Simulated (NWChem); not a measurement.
System: C2H6O2Si; SMILES O1[SiH2][C@@H](O)C1

The following NWChem deck was run.

```
start job
memory heap 200 mb stack 900 mb global 1100 mb
geometry units angstroms noautosym nocenter noautoz
  O      0.267217    -1.941809     0.333962
  C      0.025205    -0.808147    -0.495339
  C     -1.296043    -0.109773    -0.066898
  O     -0.840302     1.230139     0.286677
  Si     0.783084     0.884896    -0.011867
  H      1.157989    -2.271106     0.140078
  H      0.019388    -1.084327    -1.559278
  H     -2.044678    -0.041795    -0.863917
  H     -1.728533    -0.612492     0.804729
  H      1.399438     1.750932    -1.058845
  H      1.672918     0.888681     1.183592
end
basis spherical
  * library 6-31g*
end
dft
  xc b3lyp
  iterations 150
end
property
  shielding
end
task dft property
```

NWChem printed, in part:

```
             Northwest Computational Chemistry Package (NWChem) 7.3.0
             --------------------------------------------------------

                             Geometry "geometry" -> ""
                             -------------------------

 Output coordinates in angstroms (scale by  1.889725989 to convert to a.u.)

  No.       Tag          Charge          X              Y              Z
 ---- ---------------- ---------- -------------- -------------- --------------
    1 O                    8.0000     0.26721700    -1.94180900     0.33396200
    2 C                    6.0000     0.02520500    -0.80814700    -0.49533900
    3 C                    6.0000    -1.29604300    -0.10977300    -0.06689800
    4 O                    8.0000    -0.84030200     1.23013900     0.28667700
    5 Si                  14.0000     0.78308400     0.88489600    -0.01186700
    6 H                    1.0000     1.15798900    -2.27110600     0.14007800
    7 H                    1.0000     0.01938800    -1.08432700    -1.55927800
    8 H                    1.0000    -2.04467800    -0.04179500    -0.86391700
    9 H                    1.0000    -1.72853300    -0.61249200     0.80472900
   10 H                    1.0000     1.39943800     1.75093200    -1.05884500
   11 H                    1.0000     1.67291800     0.88868100     1.18359200

 Effective nuclear repulsion energy (a.u.)     240.3283197766

                              NWChem Property Module
                              ----------------------

  itol2e modified to match energy
  convergence criterion.

                                 NWChem DFT Module
                                 -----------------

 Summary of "ao basis" -> "ao basis" (spherical)
 ------------------------------------------------------------------------------
       Tag                 Description            Shells   Functions and Types
 ---------------- ------------------------------  ------  ---------------------
 O                           6-31g*                  6       14   3s2p1d
 C                           6-31g*                  6       14   3s2p1d
 Si                          6-31g*                  8       18   4s3p1d
 H                           6-31g*                  2        2   2s

  itol2e modified to match energy
  convergence criterion.

            General Information
            -------------------
          SCF calculation type: DFT
          Wavefunction type:  closed shell.
          No. of atoms     :    11
          No. of electrons :    48
           Alpha electrons :    24
            Beta electrons :    24
          Charge           :     0
          Spin multiplicity:     1
          Use of symmetry is: off; symmetry adaption is: off
          Maximum number of iterations: 150
          AO basis - number of functions:    86
                     number of shells:    44
          Convergence on energy requested:  1.00D-07
          Convergence on density requested:  1.00D-05
          Convergence on gradient requested:  5.00D-04

              XC Information
              --------------
                         B3LYP Method XC Potential
                     Hartree-Fock (Exact) Exchange  0.200
                        Slater Exchange Functional  0.800 local
                    Becke 1988 Exchange Functional  0.720 non-local
              Lee-Yang-Parr Correlation Functional  0.810
                  VWN I RPA Correlation Functional  0.190 local

[...]

          -----------------------------------------
          Chemical Shielding Tensors (GIAO, in ppm)
          -----------------------------------------

                                NWChem CPHF Module
                                ------------------

  scftype          =     RHF
  nclosed          =       24
  nopen            =        0
  variables        =     1488
  # of vectors     =        3
  tolerance        = 0.10D-03
  level shift      = 0.00D+00
  max iterations   =       50
  max subspace     =       30

 SCF residual:    1.2067284454702431E-005

Iterative solution of linear equations
  No. of variables     1488
  No. of equations        3
  Maximum subspace       30
        Iterations       50
       Convergence  1.0D-04

   iter   nsub   residual    time
   ----  ------  --------  ---------
     1      3    3.92D-01      73.3
     2      6    1.31D-02      79.5
     3      9    9.07D-04      90.5
     4     12    4.99D-05      99.3

      Atom:    1  O
        Diamagnetic
    388.3366    -11.5760      1.2032
    -11.5760    396.1161    -12.0676
      1.2032    -12.0676    381.6555

        Paramagnetic
    -37.2369    -34.5572    -32.0521
    -34.5572   -114.3651     19.0824
    -32.0521     19.0824   -130.1545

        Total Shielding Tensor
    351.0997    -46.1332    -30.8489
    -46.1332    281.7510      7.0148
    -30.8489      7.0148    251.5010

           isotropic =     294.7839
          anisotropy =     129.9718

          Principal Components and Axis System
                 1           2           3
              381.4317    261.7368    241.1831

      1         0.8767      0.3214      0.3580
      2        -0.4220      0.8710      0.2516
      3        -0.2309     -0.3716      0.8992

      Atom:    2  C
        Diamagnetic
    240.8944     -0.3104     -0.0793
     -0.3104    251.3832     -1.5374
     -0.0793     -1.5374    237.4968

        Paramagnetic
   -120.9519     -1.6842      6.3338
     -1.6842   -114.2535    -16.5750
      6.3338    -16.5750   -135.4329

        Total Shielding Tensor
    119.9426     -1.9945      6.2545
     -1.9945    137.1298    -18.1124
      6.2545    -18.1124    102.0639

           isotropic =     119.7121
          anisotropy =      38.7325

          Principal Components and Axis System
                 1           2           3
              145.5338    120.1627     93.4398

      1        -0.1679      0.9679     -0.1871
      2         0.9012      0.2276      0.3689
      3        -0.3996      0.1067      0.9104

      Atom:    3  C
        Diamagnetic
    249.2769      0.1372     -0.5797
      0.1372    253.9308      3.6135
     -0.5797      3.6135    241.0700

        Paramagnetic
   -148.9762      3.2591     -5.6748
      3.2591   -104.8605     14.0405
     -5.6748     14.0405   -159.2365

        Total Shielding Tensor
    100.3007      3.3963     -6.2545
      3.3963    149.0703     17.6540
     -6.2545     17.6540     81.8334

           isotropic =     110.4015
          anisotropy =      64.6259

          Principal Components and Axis System
                 1           2           3
              153.4854    102.1587     75.5603

      1         0.0342      0.9627      0.2685
      2         0.9711      0.0315     -0.2367
      3         0.2363     -0.2689      0.9337

      Atom:    4  O
        Diamagnetic
    402.7248      9.1137     -0.9373
      9.1137    395.6015      6.8785
     -0.9373      6.8785    370.4034

        Paramagnetic
    -86.6752    -32.9157    -10.1515
    -32.9157    -83.9038     22.5528
    -10.1515     22.5528    -84.9672

        Total Shielding Tensor
    316.0496    -23.8020    -11.0888
    -23.8020    311.6977     29.4314
    -11.0888     29.4314    285.4362

           isotropic =     304.3945
          anisotropy =      69.1698

          Principal Components and Axis System
                 1           2           3
              350.5077    296.6735    266.0023

      1         0.6039      0.7917     -0.0918
      2        -0.6825      0.4542     -0.5725
      3        -0.4116      0.4084      0.8147

      Atom:    5  Si
        Diamagnetic
    884.4634      0.7232     -0.8898
      0.7232    881.9798      0.8980
     -0.8898      0.8980    877.0844

        Paramagnetic
   -481.7067    -45.4019    -23.2603
    -45.4019   -496.8029     34.7491
    -23.2603     34.7491   -529.5037

        Total Shielding Tensor
    402.7567    -44.6787    -24.1501
    -44.6787    385.1770     35.6471
    -24.1501     35.6471    347.5807

           isotropic =     378.5048
          anisotropy =     115.5052

          Principal Components and Axis System
                 1           2           3
              455.5083    354.0551    325.9510

      1         0.6934      0.7186     -0.0533
      2        -0.6235      0.5614     -0.5441
      3        -0.3611      0.4105      0.8373

      Atom:    6  H
        Diamagnetic
     38.0862    -10.3511     -2.4708
    -10.3511     27.6182     -0.3494
     -2.4708     -0.3494     18.9741

        Paramagnetic
      0.8212      2.7004     -0.5624
      2.7004      2.8770     -1.4693
     -0.5624     -1.4693      8.0592

        Total Shielding Tensor
     38.9073     -7.6507     -3.0332
     -7.6507     30.4952     -1.8188
     -3.0332     -1.8188     27.0333

           isotropic =      32.1453
          anisotropy =      17.1956

          Principal Components and Axis System
                 1           2           3
               43.6090     29.5387     23.2881

      1         0.8653     -0.2547      0.4318
      2        -0.4903     -0.6095      0.6230
      3        -0.1045      0.7508      0.6523

      Atom:    7  H
        Diamagnetic
     21.1211     -0.4969     -0.2455
     -0.4969     25.3369      4.5898
     -0.2455      4.5898     38.2490

        Paramagnetic
      3.0473     -1.4641      1.5765
     -1.4641      2.8495     -6.0341
      1.5765     -6.0341     -8.0168

[...]
```

Level: B3LYP/6-31G* (spherical d), GIAO. Coordinates come from a B3LYP/6-31G* (spherical d) optimisation. The printed shielding anisotropy is the first printed principal value minus the mean of the other two.
